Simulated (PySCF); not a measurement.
H4O4Ti (SMILES [OH][Ti]([OH])([OH])[OH]), singlet, geometry from GFN2-xTB (such geometries of metal compounds can be far from the true shape); PBE0/STO-3G run with PySCF.

This input is right and runs as meant.

Input for PySCF:
```python
from pyscf import gto, scf, dft

mol = gto.M(
    atom='''
Ti    0.000000    0.000000   -0.000000
O     1.245442   -0.582535   -1.055661
H     2.185943   -0.384121   -1.049071
O     0.701267    0.274956    1.561255
H     0.427849    0.889962    2.247523
O    -0.683229    1.493359   -0.554952
H    -1.413602    1.635366   -1.163509
O    -1.263481   -1.185780    0.049358
H    -1.200191   -2.141207   -0.034943
''',
    basis='sto-3g',
    charge=0,
    spin=0,
    verbose=4,
)

mf = dft.RKS(mol)
mf.xc = 'pbe0'
mf.kernel()
mf.analyze()
```

It converges to -1139.65598 Eh.

Edit:
```diff
     spin=0,
+    max_memory=4,
 )
```

Question: Predict the outcome of the edited job.

Answer: max_memory was typed in GB, but PySCF reads MB. The program accepts it and gives the same energy as the correct input, -1139.65598 Eh, so here the slip does no harm.

Edit:
```diff
     charge=0,
-    spin=0,
+    spin=2,
 )
-mf = dft.RKS(mol)
+mf = dft.UKS(mol)
 mf.xc = 'pbe0'
```

Question: Predict the outcome of the edited job.

Answer: The spin was typed as 2, another state of the same parity. The run ends without an error, but with the wrong result: -1139.35528 Eh against -1139.65598 Eh for the correct input (188.7 kcal/mol). Signs: electrons (alpha, beta) 30, 28 in place of 29, 29; <S^2> 2.01 in place of 0.00.

Edit:
```diff
     atom='''
-Ti    0.000000    0.000000   -0.000000
-O     1.245442   -0.582535   -1.055661
-H     2.185943   -0.384121   -1.049071
-O     0.701267    0.274956    1.561255
-H     0.427849    0.889962    2.247523
-O    -0.683229    1.493359   -0.554952
-H    -1.413602    1.635366   -1.163509
-O    -1.263481   -1.185780    0.049358
-H    -1.200191   -2.141207   -0.034943
+Ti    0.00000000    0.00000000   -0.00000000
+O     1.24544225   -0.58253470   -1.05566096
+H     2.18594291   -0.38412089   -1.04907072
+O     0.70126705    0.27495552    1.56125498
+H     0.42784937    0.88996160    2.24752262
+O    -0.68322854    1.49335881   -0.55495166
+H    -1.41360157    1.63536595   -1.16350913
+O    -1.26348075   -1.18577963    0.04935764
+H    -1.24449374   -1.47240774    0.02406752
 ''',
```

Question: What happens when this is run?

Answer: Atom 9 was placed far too close to atom 8. The run ends without an error, but with the wrong result: -1135.16121 Eh against -1139.65598 Eh for the correct input (4.49 Eh). Signs: nuclear repulsion 351.19 Eh in place of 339.05 Eh.

Edit:
```diff
     atom='''
-Ti    0.000000    0.000000   -0.000000
-O     1.245442   -0.582535   -1.055661
-H     2.185943   -0.384121   -1.049071
-O     0.701267    0.274956    1.561255
-H     0.427849    0.889962    2.247523
-O    -0.683229    1.493359   -0.554952
-H    -1.413602    1.635366   -1.163509
-O    -1.263481   -1.185780    0.049358
-H    -1.200191   -2.141207   -0.034943
+Ti    0.00000000    0.00000000   -0.00000000
+O     2.35354476   -1.10083104   -1.99491009
+H     4.13083342   -0.72588328   -1.98245635
+O     1.32520266    0.51959063    2.95034432
+H     0.80851813    1.68178369    4.24720221
+O    -1.29111482    2.82203916   -1.04870665
+H    -2.67131982    3.09039376   -2.19871360
+O    -2.38763258   -2.24079874    0.09327242
+H    -2.26803174   -4.04629414   -0.06603227
 ''',
```

Question: What does the program do after this edit?

Answer: Coordinates in bohr were typed where the program reads ångström. The run doesn't converge: `SCF not converged.`.
